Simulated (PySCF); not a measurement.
A PySCF script (with the pyscf-properties extension) for the NMR shieldings of SMILES C[Si@H](BN)BC[SiH3], C2H13B2NSi2, on a GFN2-xTB geometry:

```python
import basis_set_exchange as bse
import numpy as np
from pyscf import gto, dft
from pyscf.prop import nmr

atoms = """
C    -2.033202   -0.769437   -1.882439
Si   -0.810502   -0.817612   -0.393946
B    -1.470581    0.392931    1.022267
N    -2.361584    1.403123    0.720583
B     1.005073   -0.368026   -1.003436
C     2.259614   -0.776941   -0.183625
Si    2.719537    0.675705    0.973011
H    -2.030529    0.209870   -2.355632
H    -1.763362   -1.492897   -2.645567
H    -3.053769   -0.985856   -1.578793
H    -0.898462   -2.243255    0.046529
H    -1.120225    0.328318    2.145387
H    -2.745386    1.546330   -0.199886
H    -2.726571    2.062686    1.390018
H     1.193783    0.301214   -1.954926
H     3.144181   -0.956977   -0.797484
H     2.117517   -1.651036    0.452867
H     1.611835    0.998076    1.875490
H     3.893906    0.283260    1.761532
H     3.063579    1.871202    0.195318
"""
names = dict.fromkeys(["C", "Si", "B", "N", "H"], "pcSseg-1")
basis = {el: gto.basis.parse(bse.get_basis(n, elements=[el], fmt="nwchem")) for el, n in names.items()}
mol = gto.M(atom=atoms, basis=basis, charge=0, verbose=0)
mf = dft.RKS(mol, xc="PBE0")
mf.grids.level = 2
mf.grids.alignment = dft.numint.BLKSIZE   # the property module wants whole blocks of grid points
mf.conv_tol = 1e-9
mf.kernel()

calc = nmr.RKS(mf)   # GIAO
C = mf.mo_coeff
Co = C[:, mf.mo_occ > 0]
resp = mf.gen_response(singlet=True, hermi=2)
def vind(x):   # induced exchange potential for any number of trial vectors
    d = np.einsum("pi,xij,qj->xpq", C, 2 * x.reshape(-1, C.shape[1], Co.shape[1]), Co, optimize=True)
    return np.einsum("xpq,pi,qj->xij", resp(d - d.transpose(0, 2, 1)), C, Co, optimize=True).ravel()
mo1, _ = nmr.rhf.solve_mo1(calc, with_cphf=vind)
sigma = calc.kernel(mo1)
for i, s in enumerate(sigma):   # ppm
    print("%2d %-2s %9.2f" % (i, mol.atom_pure_symbol(i), np.trace(s) / 3))
```

Question: What does it print?

Answer: 
```
 0 C     197.08
 1 Si    421.69
 2 B      54.49
 3 N     130.46
 4 B      -6.91
 5 C     157.36
 6 Si    439.83
 7 H      31.73
 8 H      31.41
 9 H      31.82
10 H      27.64
11 H      25.92
12 H      26.77
13 H      26.34
14 H      22.04
15 H      29.37
16 H      29.16
17 H      27.98
18 H      27.66
19 H      28.05
```

These numbers come from an equivalent density-fitted implementation of the same equations, which agrees with the script to about 0.01 ppm for H and up to a few tenths of a ppm for heavy atoms, so last digits may differ.

Size and cost of the density-fitted run: 198 basis functions, 76 s wall time on 1 thread of an Arm Neoverse N1, shared host; peak memory 0.89 GiB.
